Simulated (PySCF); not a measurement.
Fill in the blanks.

Compound: C₂H₁₀N₂OSi.
SMILES: `CCO[SiH](N)N`

Conformer (atom-mapped SMILES and torsion angles): `[CH3:1][CH2:2][O:3][SiH:4]([NH2:5])[NH2:6]`: C1–C2–O3–Si4 157°, C2–O3–Si4–N5 65°, H–N5–Si4–O3 172°, H–N5–Si4–O3 -52°, H–N6–Si4–O3 -28°, H–N6–Si4–O3 -163°.

```tsv
property	level	value
point group of the GFN2-xTB geometry	GFN2-xTB	C1
rotational constants A, B, C of the GFN2-xTB geometry	GFN2-xTB	5.276, 1.594, 1.312 GHz
dipole moment	PBE0/def2-SVPD	?
HOMO energy	PBE0/def2-SVPD	?
LUMO energy	PBE0/def2-SVPD	?
lowest singlet excitation	TDDFT PBE0/def2-SVPD	6.47 eV (192 nm, f = 0.025)
strongest line among the 8 lowest singlet transitions	TDDFT PBE0/def2-SVPD	?
lowest triplet excitation (Tamm–Dancoff)	TDA PBE0/def2-SVPD	?
static isotropic polarisability	PBE0/def2-SVPD	70.9 au
electronic spatial extent ⟨r²⟩ about the centre of nuclear charge	PBE0/def2-SVPD	954 bohr²
13C chemical shifts (computed TMS as zero) by class	GIAO PBE0/pcSseg-1	?
1H chemical shifts (computed TMS as zero) by class	GIAO PBE0/pcSseg-1	?
isotropic shieldings of nuclei other than C and H, by class	GIAO PBE0/pcSseg-1	239 (2 N), 287 (1 O), 382 (1 Si) ppm
```

Electronic properties: PySCF, gas phase, density fitting. NMR classes are plain means over equivalent atoms (diastereotopic ones count apart unless rotation or inversion swaps them), as if these changed places fast; in this geometry the members of some classes differ.

(1) The LUMO energy?

(2) Give the dipole moment.

(3) The 13C chemical shifts (computed TMS as zero) by class?

(4) Give the 1H chemical shifts (computed TMS as zero) by class.

(5) What is the HOMO energy?

(6) Give the strongest line among the 8 lowest singlet transitions.

(7) The lowest triplet excitation (Tamm–Dancoff)?

Results:

(1) 0.47 eV.

(2) 1.70 D.

(3) 60.4 (1 C), 20.9 (1 C) ppm.

(4) 5.18 (1 H), 3.89 (2 H), 1.30 (3 H), 0.43 (4 H) ppm.

(5) -7.33 eV.

(6) S2 at 6.62 eV (187 nm, f = 0.053).

(7) 6.15 eV.

With B = h/(8π²I), that is 505.379 GHz u Å² over I, the principal moments of inertia are 95.8, 317.1 and 385.1 u Å² (most abundant isotopes); the inertial defect Ic − Ia − Ib is -27.8 u Å² (zero for a rigid planar frame, negative otherwise). The principal polarisabilities are 63.7, 70.2 and 78.8 au; their mean is the isotropic value. A dipole of 1.70 D is allowed in C1, and pure rotational transitions are dipole-allowed. The polarisability is 10.50 Å³ as a volume (1 au = 0.148185 Å³), or 1.22 au for each of the 58 electrons.

One conformer stands for the species.

Wall-clock times with 16 atoms in the input: PBE0/pcSseg-1 NMR shielding, 18 s; TDDFT PBE0/def2-SVPD, 35 s. They ran on one thread of Arm Neoverse V1. Each time covers all that its run computed. The hosts were shared with other jobs, which can slow a run.
